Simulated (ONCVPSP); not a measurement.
**PBE ONCV dataset for Ga, scalar-relativistic all-electron reference.**

| Quantity | Value |
| --- | --- |
| Element | gallium (Ga) |
| Generator | ONCVPSP 4.0.1 |
| Type | optimised norm-conserving Vanderbilt (ONCV) |
| Functional | PBE |
| Relativity | scalar-relativistic |
| Frozen core | [Ar] |
| Valence charge | 13 |
| Reference configuration | 3d10 4s2 4p1 |
| Partial waves | 4s: rc 1.80 bohr, ncon 4, nbas 8, qcut 4.1 1/bohr, 2 projectors, debl 1.2 Ha; 4p: rc 1.90 bohr, ncon 3, nbas 6, qcut 4 1/bohr, 3 projectors, debl 2.4 Ha; 3d: rc 0.85 bohr, ncon 5, nbas 10, qcut 21.7 1/bohr, 2 projectors, debl 3.7 Ha |
| Local potential | polynomial inside 0.60 bohr (lpopt 2, dvloc0 0 Ha) |
| Core correction | Teter function, fcfact 4.25, rcfact 1.1 |

(1) Estimate the cutoffs (Ha) at which the residual kinetic energy of the hardest occupied pseudo-wave falls to 1 and 0.1 mHa per electron.

(2) Does the potential have ghost states?

(3) Which valence shell sets the plane-wave cutoff?

Results:

(1) 165 Ha and 187 Ha.

(2) Ghosts flagged at negative energy: s at -153.9 eV; GHOST(+) flagged for p at 145.1 eV. A true bound ghost makes a file unfit for plane-wave use.

(3) 3d: 165 Ha for 1 mHa per electron, against 7 Ha for 4s.

Its largest configuration-test error is -313 meV (3d9 4s2 4p2). 1 of 4 tests not solved or not reliable.

Timing: the ONCVPSP run behind this needed 4.2 s of wall time on one thread (processor not recorded).
